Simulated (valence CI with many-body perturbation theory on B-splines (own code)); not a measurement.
# The 72-electron sequence from Ta+ to Ts45+

Computed by configuration interaction combined with many-body perturbation theory (CI+MBPT): four valence electrons over a frozen Dirac-Fock core [Xe] 4f14, a basis of 9 s, 9 p, 10 d, 8 f, 5 g, 3 h, 1 i functions for each j, with the one-electron correlation potential Σ1, the two-electron term Σ2, the three-electron term Σ3, Breit, model QED; selected CI, second order for the rest, scaled by the run's own slope (own B-spline code, finite nucleus). Basis and details of the method differ along the sequence, and some ions are missing.

Excitation energies in eV above the lowest level of each ion. Labels name the leading LS component, so a column can jump where levels mix; a blank means that no level of the computed list carries the label, and where several do, the lowest of them is shown. The ionisation energies from NIST are mostly theoretical or semi-empirical. By estimate, terms of the open shell hold to 2 to 4 % up to charges of about 25 and to about 1 % beyond; near the neutral end and where shells cross, configurations can be misplaced by 0.1 to 0.6 eV.

```tsv
Ion	Lowest level	IE (eV)	IE, NIST (eV)	5d⁴ ³P_0	5d⁴ ⁵D_2	5d⁴ ⁵D_3	5d⁴ ³F_3	5d⁴ ³H_5	5d⁴ ³F_2	5d⁴ ³G_4
Ta+	5d³6s ⁵F_1	14.903	16.2 ± 0.5		1.632	1.766				
Re3+	5d⁴ ⁵D_0	39.974	39.1 ± 1.7	1.832	0.7141	1.010	3.321	2.582	2.504	3.023
Ir5+	5d⁴ ⁵D_0	73.57	72 ± 2	2.794	1.283	1.721	4.730	3.693	3.610	4.395
Au7+	5d⁴ ⁵D_0	113.25	112 ± 2.1		2.050	2.616	7.052	4.998	4.768	5.881
Tl9+	5d⁴ ³P_0	158.5	158 ± 2.2	0	2.996	3.663	7.798	6.541	6.103	7.576
Bi11+	5d⁴ ³P_0	209.04	208 ± 2.5	0	4.105	4.840	9.676	8.350	7.674	9.522
Rn14+	5d⁴ ³P_0	294.43	293 ± 3	0	6.054	6.839	13.03	11.61	10.57	12.97
Ra16+	5d⁴ ³P_0	357.59	356 ± 3	0	7.543	8.341	15.65	14.17	18.17	15.67
Th18+	5d⁴ ³P_0	425.65	424 ± 3	0	9.192	9.997	18.62	17.09	21.38	18.70
Cm24+	5d⁴ ³P_0	658.93	657 ± 4	0	15.23	26.95	16.05	28.15	30.34	30.13
Cf26+	5d⁴ ³P_0	746.31	744 ± 4	0	17.65	31.46	18.49	32.71	35.03	34.80
Fm28+	5d⁴ ³P_0	838.48	837 ± 4	0	20.32	36.47	21.16	37.75	40.20	39.96
No30+	5d⁴ ³P_0	935.45	934 ± 4	0	23.23	41.99	24.09	43.31	45.89	45.65
Rf32+	5d⁴ ³P_0	1037.2	1036 ± 4	0	26.41	48.07	27.29	49.43	52.13	51.87
Sg34+	5d⁴ ³P_0	1143.8	1143 ± 5	0	29.89	54.73	30.77	56.12	58.95	58.68
Hs36+	5d⁴ ³P_0	1255.2	1253 ± 5	0	33.66	62.02	34.57	63.44	66.40	66.12
Ds38+	5d⁴ ³P_0	1371.4	1369 ± 4	0	37.77	69.96	38.69	71.42	74.50	74.21
Cn40+	5d⁴ ³P_0	1492.4		0	42.22	78.60	43.16	80.09	83.30	82.99
Mc43+	5d⁴ ³P_0	1683		0	49.58	92.94	50.55	94.48	97.87	97.55
Ts45+	5d⁴ ³P_0	1816.1		0	54.97	103.5	55.97	105.1	108.6	108.2
```

Q: Does the computed ground configuration or its J change in this range?

A: Yes, from 5d³6s ⁵F_1 in Ta+ to 5d⁴ ⁵D_0 in Re3+.

Shares of the ionisation energy in eV, for some of the ions:

```csv
Ion,Σ1,Σ2,Σ3,Breit,QED
Ta+,0.282,-0.133,-0.0375,-0.00700,-0.0158
Ir5+,1.49,0.978,-0.0120,-0.0145,0.0120
Tl9+,1.76,1.22,0.00336,-0.0613,0.0218
Rn14+,1.99,1.38,0.0180,-0.150,0.0351
Th18+,2.12,1.48,0.0192,-0.248,0.0470
Cf26+,2.35,1.66,0.00510,-0.527,0.0742
No30+,2.45,1.75,-0.00617,-0.713,0.0891
Sg34+,2.55,1.84,-0.0186,-0.933,0.104
Ds38+,2.64,1.94,-0.0317,-1.19,0.119
Mc43+,2.76,2.06,-0.0481,-1.56,0.133
```

Timing: 20 timed runs behind this needed 2.1 to 9.5 min of wall time each (median 2.6 min), on one thread of various AMD EPYC, Arm Neoverse and Intel Xeon processors. The hosts were shared with other jobs.
